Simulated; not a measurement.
Task: The mean radii <r> (bohr) of the occupied orbitals of an atom or ion are listed with their occupations. All-electron calculation, scalar-relativistic Kohn-Sham, MS2 meta-GGA, spin-unpolarised, spherical densities, finite nucleus; meta-GGA in the generalised Kohn-Sham scheme; Fermi nuclear charge, rms radius of each element as measured or else 0.836 A^(1/3) + 0.57 fm. Program: a radial shooting solver on a logarithmic mesh with Libxc functionals.

| orbital | occ. | <r> |
|---|---|---|
| 1s | 2 | 0.009466 |
| 2s | 2 | 0.03977 |
| 2p | 6 | 0.04059 |
| 3s | 2 | 0.1041 |
| 3p | 6 | 0.1145 |
| 3d | 10 | 0.1060 |
| 4s | 2 | 0.2221 |
| 4p | 6 | 0.2509 |
| 4d | 10 | 0.2594 |
| 4f | 14 | 0.2458 |
| 5s | 2 | 0.4375 |
| 5p | 6 | 0.5082 |
| 5d | 10 | 0.5716 |
| 6s | 2 | 0.8841 |
| 5f | 14 | 0.6725 |
| 6p | 6 | 1.106 |
| 6d | 10 | 1.544 |
| 7s | 2 | 2.173 |
| 7p | 2 | 3.583 |

Name the element and its charge.

Result: Z = 114, flerovium, charge 0: Fl in [Rn] 5f14 6d10 7s2 7p2. The 1s radius gives Z: for a bare nucleus <r> = (2 gamma + 1)/(2Z) with gamma = sqrt(1 - (Z/c)^2), 0.009254 bohr for Z = 114, and screening makes it slightly larger (0.009466 here). The occupations add up to 114, and the charge is Z minus that.

Timing: the calculation behind this took 0.23 s on one thread (processor not recorded).
